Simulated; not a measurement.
Reactions of CH$_{6}$BPSi, SMILES `PB1C[SiH2]1`.

Isolated molecules relaxed with PBE0-D4/def2-TZVP; ΔE leaves out vibrations. CCSD(T)/CBS adds triple-zeta CCSD(T) − MP2 to the extrapolated MP2 energy (def2 sets, frozen cores). This one scheme is used for every species. Functionals use def2-TZVPP. For Ga, Se outer-core shells are correlated without core-valence functions, which leaves a few kJ/mol of doubt a bond. Scalar relativity is left out up to krypton. One conformer a species, not always the lowest.

```
                                                              reaction  CCSD(T)/CBS(def2) (kJ/mol)
          `PB1C[SiH2]1` + `[PH2][GaH2]` → `P[PH][GaH2]` + `B1C[SiH2]1`                          25
            `PB1C[SiH2]1` + `[OH][AlH2]` → `[AlH2][O]P` + `B1C[SiH2]1`                          42
`PB1C[SiH2]1` + `[SeH][SiH2][SeH]` → `P[Se][SiH2][SeH]` + `B1C[SiH2]1`                           ?
                   `PB1C[SiH2]1` + `OB(F)F` → `FB(F)OP` + `B1C[SiH2]1`                          60
    `PB1C[SiH2]1` + `O[SiH2][SiH3]` → `O[SiH]([SiH3])P` + `B1C[SiH2]1`                           1
```

(1) Fill in the missing values. (Best estimate.)

Largest T1 diagnostic: 0.017, for `PB1C[SiH2]1`.

## Answers

(1) Computed: `PB1C[SiH2]1` + `[SeH][SiH2][SeH]` → `P[Se][SiH2][SeH]` + `B1C[SiH2]1`: +11.8 kJ/mol.

Wall-clock times of runs on species here (5 to 11 atoms): PBE0-D4/def2-TZVPP single point (12 runs), 0.7 to 19 s each; PBE0-D4/def2-TZVP vibrational analysis (11 runs), 20 s to 7.7 min each. They ran on 2 to 4 threads of various AMD EPYC, Arm Neoverse and Intel Xeon processors (where recorded). Some hosts were shared with other jobs. The program was a development build.
